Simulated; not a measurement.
`C#C[SiH2][GeH3]` + `[NH2][AlH2]` → `[AlH2][NH][SiH2][GeH3]` + `C#C` at 298.15 K and 1 bar (ligand exchange at the Si–C bond).

Calculated with an electronic-structure code (gas phase, PBE0-D4/def2-TZVP geometries, no zero-point term in ΔE). CBS: MP2 limit from def2 TZ/QZ plus the TZ coupled-cluster correction, frozen cores. This one scheme is used for every species. For Ge outer-core shells are correlated without core-valence functions, which leaves a few kJ/mol of doubt a bond. Scalar relativity is left out up to krypton. Each species was taken in one conformer, which may not be the lowest.

```csv
species,CCSD(T)/CBS energy (Eh),H − E (kJ/mol),S (J/(mol·K))
`C#C[SiH2][GeH3]`,-2444.83967,177.4,353.4
`[NH2][AlH2]`,-299.14566,115.0,251.7
`[AlH2][NH][SiH2][GeH3]`,-2666.76326,210.0,390.3
`C#C`,-77.22717,80.8,200.2
```

H − E and S are ideal-gas, rigid-rotor, harmonic terms from PBE0-D4/def2-TZVP, for one conformer and one mirror image of each species. 1 Eh = 2625.50 kJ/mol, R = 8.31446 J/(mol·K).

Q: By hand: ΔE, ΔH, ΔS and ΔG.

A: ΔE = (-2666.76326) + (-77.22717) − (-2444.83967) − (-299.14566) = -0.00510 Eh = -13.4 kJ/mol. Δ(H − E) = 210.0 + 80.8 − 177.4 − 115.0 = -1.6, so ΔH = -15.0 kJ/mol. ΔS = 390.3 + 200.2 − 353.4 − 251.7 = -14.6 J/(mol·K). ΔG = -15.0 − 298.15 × (-14.6)/1000 = -10.6 kJ/mol.

Q: By hand: the equilibrium constant, and the temperature at which ΔG would vanish if ΔH and ΔS stayed fixed.

A: log₁₀ K = −ΔG/(RT ln 10) = 1.9. ΔG = 0 at ΔH/ΔS = 1027 K, though so small a ΔS makes that figure unsure.

The number of gas molecules stays the same, so ΔS is small and ΔH decides. A doubt of 5 kJ/mol in ΔE shifts log₁₀ K by 0.9 here. Other conformers and mirror images would add mixing entropy, several J/(mol·K) or more a flexible species. Modes under 60 cm⁻¹, often nearly free rotors, make the harmonic entropy too high. These are equilibria of isolated gas molecules and say nothing of rates. Largest T1 diagnostic: 0.013 (customary marks: 0.02 for closed shells, 0.045 for open ones).

Wall times of runs on species here (4 to 12 atoms): PBE0-D4/def2-TZVP relaxation (4 runs), 2.4 to 33 s each; PBE0-D4/def2-TZVP vibrational analysis (4 runs), 6 s to 3.2 min each. They ran on 2 to 4 threads of Arm Neoverse N1 or Intel Xeon Platinum 8488C (where recorded). Some hosts were shared with other jobs. The program was a development build.
